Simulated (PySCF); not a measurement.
**Partial charges of `FC1=Cc2ccccc2CC1`**

Species: C10H9F.
SMILES with atom numbers: `[F:1][C:2]1=[CH:3][c:4]2[cH:5][cH:6][cH:7][cH:8][c:9]2[CH2:10][CH2:11]1` (hydrogens: H12 on C3; H13 on C5; H14 on C6; H15 on C7; H16 on C8; H17, H18 on C10; H19, H20 on C11)

Geometry (PBE0-D3(BJ)/def2-SVP, Å), atoms numbered from 1 in this order:
```xyz
20
C10H9F angstrom
F     -3.042    2.333    0.002
C     -2.062    1.473   -0.276
C     -0.780    1.783   -0.047
C      0.278    0.853   -0.439
C      1.618    1.254   -0.502
C      2.609    0.364   -0.911
C      2.270   -0.940   -1.262
C      0.938   -1.351   -1.193
C     -0.062   -0.473   -0.783
C     -1.493   -0.911   -0.607
C     -2.495    0.197   -0.914
H     -0.523    2.756    0.376
H      1.881    2.280   -0.234
H      3.650    0.694   -0.958
H      3.042   -1.641   -1.588
H      0.671   -2.378   -1.458
H     -1.625   -1.217    0.448
H     -1.703   -1.802   -1.218
H     -3.500   -0.068   -0.553
H     -2.584    0.358   -2.005
```

Density: PBE0/pcSseg-1 (PySCF); schemes: Mulliken, IAO, Hirshfeld and ESP-fitted. One conformer (not necessarily the lowest) at the PBE0-D3(BJ)/def2-SVP geometry, without solvent, vibrations or thermal averaging.

Task: Tabulate the Mulliken, IAO, Hirshfeld and ESP-fitted charges.

Result: In e:

```json
{"atom": "F1", "environment": "vinyl fluorine", "Mulliken": "-0.270", "IAO": "-0.262", "Hirshfeld": "-0.078", "ESP-fitted": "-0.209"}
{"atom": "C2", "environment": "vinylic C–F carbon", "Mulliken": "+0.256", "IAO": "+0.301", "Hirshfeld": "+0.095", "ESP-fitted": "+0.408"}
{"atom": "C3", "environment": "alkene CH carbon", "Mulliken": "-0.114", "IAO": "-0.230", "Hirshfeld": "-0.089", "ESP-fitted": "-0.572"}
{"atom": "C4", "environment": "substituted aromatic carbon", "Mulliken": "-0.081", "IAO": "-0.004", "Hirshfeld": "-0.007", "ESP-fitted": "+0.210"}
{"atom": "C5", "environment": "aromatic CH carbon", "Mulliken": "-0.047", "IAO": "-0.155", "Hirshfeld": "-0.054", "ESP-fitted": "-0.203"}
{"atom": "C6", "environment": "aromatic CH carbon", "Mulliken": "-0.071", "IAO": "-0.151", "Hirshfeld": "-0.053", "ESP-fitted": "-0.226"}
{"atom": "C7", "environment": "aromatic CH carbon", "Mulliken": "-0.069", "IAO": "-0.155", "Hirshfeld": "-0.055", "ESP-fitted": "-0.101"}
{"atom": "C8", "environment": "aromatic CH carbon", "Mulliken": "-0.061", "IAO": "-0.156", "Hirshfeld": "-0.055", "ESP-fitted": "-0.294"}
{"atom": "C9", "environment": "substituted aromatic carbon", "Mulliken": "-0.245", "IAO": "-0.003", "Hirshfeld": "+0.002", "ESP-fitted": "+0.096"}
{"atom": "C10", "environment": "benzylic-type carbon", "Mulliken": "-0.100", "IAO": "-0.255", "Hirshfeld": "-0.063", "ESP-fitted": "-0.122"}
{"atom": "C11", "environment": "allylic carbon", "Mulliken": "-0.197", "IAO": "-0.282", "Hirshfeld": "-0.073", "ESP-fitted": "-0.212"}
{"atom": "H12", "environment": "vinylic hydrogen", "Mulliken": "+0.095", "IAO": "+0.161", "Hirshfeld": "+0.051", "ESP-fitted": "+0.236"}
{"atom": "H13", "environment": "aromatic hydrogen", "Mulliken": "+0.075", "IAO": "+0.146", "Hirshfeld": "+0.048", "ESP-fitted": "+0.159"}
{"atom": "H14", "environment": "aromatic hydrogen", "Mulliken": "+0.095", "IAO": "+0.151", "Hirshfeld": "+0.050", "ESP-fitted": "+0.166"}
{"atom": "H15", "environment": "aromatic hydrogen", "Mulliken": "+0.093", "IAO": "+0.150", "Hirshfeld": "+0.049", "ESP-fitted": "+0.143"}
{"atom": "H16", "environment": "aromatic hydrogen", "Mulliken": "+0.073", "IAO": "+0.144", "Hirshfeld": "+0.047", "ESP-fitted": "+0.166"}
{"atom": "H17", "environment": "methylene hydrogen", "Mulliken": "+0.150", "IAO": "+0.147", "Hirshfeld": "+0.041", "ESP-fitted": "+0.073"}
{"atom": "H18", "environment": "methylene hydrogen", "Mulliken": "+0.125", "IAO": "+0.144", "Hirshfeld": "+0.048", "ESP-fitted": "+0.084"}
{"atom": "H19", "environment": "methylene hydrogen", "Mulliken": "+0.141", "IAO": "+0.158", "Hirshfeld": "+0.050", "ESP-fitted": "+0.103"}
{"atom": "H20", "environment": "methylene hydrogen", "Mulliken": "+0.151", "IAO": "+0.151", "Hirshfeld": "+0.046", "ESP-fitted": "+0.095"}
```

Mean size of the charges over all atoms: ESP-fitted 0.194 e, IAO 0.165 e, Mulliken 0.125 e, Hirshfeld 0.053 e. Each set sums to the total charge, 0, to within 0.001 e. The IAO scheme counts the electrons in orthogonalised intrinsic atomic orbitals, a minimal basis polarised so that it spans the occupied orbitals exactly.

Lowest charge. The schemes don't all agree: Mulliken F1 (-0.270); IAO C11 (-0.282); Hirshfeld C3 (-0.089); ESP-fitted C3 (-0.572).

Highest charge. All schemes agree: Mulliken C2 (+0.256); IAO C2 (+0.301); Hirshfeld C2 (+0.095); ESP-fitted C2 (+0.408).

Task: How closely do the schemes follow one another over all atoms?

Result: Correlation coefficient and root-mean-square difference: IAO with Hirshfeld 0.99, 0.125 e; Hirshfeld with ESP-fitted 0.90, 0.177 e; Mulliken with IAO 0.87, 0.091 e; IAO with ESP-fitted 0.87, 0.114 e; Mulliken with Hirshfeld 0.85, 0.098 e; Mulliken with ESP-fitted 0.65, 0.173 e.

Task: Sum the charges by element, for elements with more than one atom.

Result: 
| element | atoms | Mulliken | IAO | Hirshfeld | ESP-fitted |
| --- | --- | --- | --- | --- | --- |
| C | 10 | -0.728 | -1.091 | -0.353 | -1.016 |
| H | 9 | +0.998 | +1.353 | +0.431 | +1.225 |

Task: How many electrons does the Hirshfeld scheme count on C4?

Result: Z − q = 6 − (-0.007) = 6.007.

These values come from a run that also computed NMR shieldings. On Intel Xeon Platinum 8488C, 2 threads, on a shared host, this took 27 s wall, 65 s CPU and 1.8 GiB of memory at its peak.
